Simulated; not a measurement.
Task: The mean radii <r> (bohr) of the occupied orbitals of an atom or ion are listed with their occupations. Method: scalar-relativistic Kohn-Sham, LDA (Slater exchange, Perdew-Wang correlation), spin-unpolarised, spherical densities, finite nucleus; Fermi nuclear charge, rms radius of each element as measured or else 0.836 A^(1/3) + 0.57 fm; computed with a radial shooting solver on a logarithmic mesh with Libxc functionals.

| orbital | occ. | <r> |
|---|---|---|
| 1s | 2 | 0.01261 |
| 2s | 2 | 0.05287 |
| 2p | 6 | 0.05000 |
| 3s | 2 | 0.1366 |
| 3p | 6 | 0.1420 |
| 3d | 10 | 0.1295 |
| 4s | 2 | 0.2941 |
| 4p | 6 | 0.3190 |
| 4d | 10 | 0.3300 |
| 4f | 14 | 0.3215 |
| 5s | 2 | 0.6012 |
| 5p | 6 | 0.6803 |
| 5d | 10 | 0.7924 |
| 6s | 2 | 1.340 |
| 6p | 4 | 1.701 |
| 7s | 1 | 3.586 |
| 5f | 11 | 1.303 |

Name the element and its charge.

Result: Z = 97, berkelium, charge +1: Bk+ in [Hg] 5f11 6p4 7s1. The 1s radius gives Z: for a bare nucleus <r> = (2 gamma + 1)/(2Z) with gamma = sqrt(1 - (Z/c)^2), 0.01244 bohr for Z = 97, and screening makes it slightly larger (0.01261 here). The occupations add up to 96, and the charge is Z minus that.

The calculation behind this took 0.2 s (wall time) on one thread (processor not recorded).
